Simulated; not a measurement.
Consider the redistribution: `N[SiH](S)CCl` + `C[SiH2]P` → `C[SiH](N)S` + `P[SiH2]CCl`.

Gas-phase electronic energies from the program, PBE0-D4/def2-TZVP geometries. CCSD(T)/CBS is the MP2 limit (def2-TZVPP, def2-QZVPP) plus CCSD(T) − MP2 in def2-TZVPP, frozen cores. Functionals use def2-TZVPP. B3LYP here is the variant with VWN-RPA as its local correlation; programs differ in this. Each species was taken in one conformer, which may not be the lowest.

Question: Is it downhill or uphill in electronic energy at CCSD(T)/CBS, and by how much? (An estimate is asked.)

Answer: Computed: Uphill: ΔE = +5.6 kJ/mol.

Question: What do these levels give: PBE-D4, PBE0-D4, B3LYP-D4, ωB97X-V, PBE, r2SCAN, HF/def2-TZVPP, MP2/def2-TZVPP, SCS-MP2/def2-TZVPP, CCSD(T)/def2-TZVPP, SCS-MP2/def2-QZVPP, MP2/CBS(def2)? (An estimate is asked.)

Answer: the program gave: PBE-D4 7.6, PBE0-D4 6.9, B3LYP-D4 6.9, ωB97X-V 6.2, PBE 6.6, r2SCAN 7.1, HF/def2-TZVPP 3.8, MP2/def2-TZVPP 6.7, SCS-MP2/def2-TZVPP 6.1, CCSD(T)/def2-TZVPP 6.5, SCS-MP2/def2-QZVPP 5.4, MP2/CBS(def2) 5.7 kJ/mol.

Largest T1 diagnostic among the species: 0.012.

Wall-clock times of runs on species here (10 to 11 atoms): PBE-D4/def2-TZVPP single point (4 runs), 1.9 to 4.2 s each on 2 to 4 threads; PBE0-D4/def2-TZVP vibrational analysis (2 runs), 1.9 to 3.4 min each on 2 threads. They ran on Arm Neoverse V1 or Arm Neoverse V2. The hosts were shared with other jobs. The program was a development build.
